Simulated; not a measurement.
Species: the niobium ion Nb2+. Configuration: [Ar] 3d10 4s1.5 4p6 4d3 5d0.5 (fractional occupations, a model configuration). All-electron calculation, Dirac Kohn-Sham, B86b exchange with PBE correlation, spin-unpolarised, spherical densities, finite nucleus; open shells fill j = l - 1/2 first; Fermi nuclear charge, rms radius 4.324 fm. Program: a radial shooting solver on a logarithmic mesh with Libxc functionals.

Unscreened Slater integrals over Kohn-Sham orbitals (hartree). Large and small components are both included. Empty in this configuration: 4d5/2.

integral            value
F0(5d3/2,5d3/2)   0.17067
F2(5d3/2,5d3/2)  0.092240
F0(5d3/2,4d3/2)   0.21951
F2(5d3/2,4d3/2)  0.048251
G0(5d3/2,4d3/2)  0.014215
G2(5d3/2,4d3/2)  0.016708
F0(5d3/2,4p3/2)   0.22650
F2(5d3/2,4p3/2)  0.038835
G1(5d3/2,4p3/2)  0.024918
G3(5d3/2,4p3/2)  0.016997
F0(5d3/2,4p1/2)   0.22697
G1(5d3/2,4p1/2)  0.025470
F0(5d3/2,4d5/2)   0.21932
F2(5d3/2,4d5/2)  0.048537
G2(5d3/2,4d5/2)  0.016697
G4(5d3/2,4d5/2)  0.013237
F0(4d3/2,4d3/2)   0.51671
F2(4d3/2,4d3/2)   0.25983
F0(4d3/2,4p3/2)   0.58820
F2(4d3/2,4p3/2)   0.28642
G1(4d3/2,4p3/2)   0.35498
G3(4d3/2,4p3/2)   0.21631
F0(4d3/2,4p1/2)   0.59259
G1(4d3/2,4p1/2)   0.35101
F0(4d3/2,4d5/2)   0.51473
F2(4d3/2,4d5/2)   0.25884
G2(4d3/2,4d5/2)   0.25877
G4(4d3/2,4d5/2)   0.16897
F0(4p3/2,4p3/2)   0.70060
F2(4p3/2,4p3/2)   0.36904
F0(4p3/2,4p1/2)   0.70836
G2(4p3/2,4p1/2)   0.37249
F0(4p3/2,4d5/2)   0.58524
F2(4p3/2,4d5/2)   0.28410
G1(4p3/2,4d5/2)   0.35114
G3(4p3/2,4d5/2)   0.21394
F0(4p1/2,4p1/2)   0.71647
F0(4p1/2,4d5/2)   0.58955
G3(4p1/2,4d5/2)   0.21123
F0(4d5/2,4d5/2)   0.51279
F2(4d5/2,4d5/2)   0.25789
F4(4d5/2,4d5/2)   0.16838

The run behind this took 0.12 s of wall time on one thread (processor not recorded).
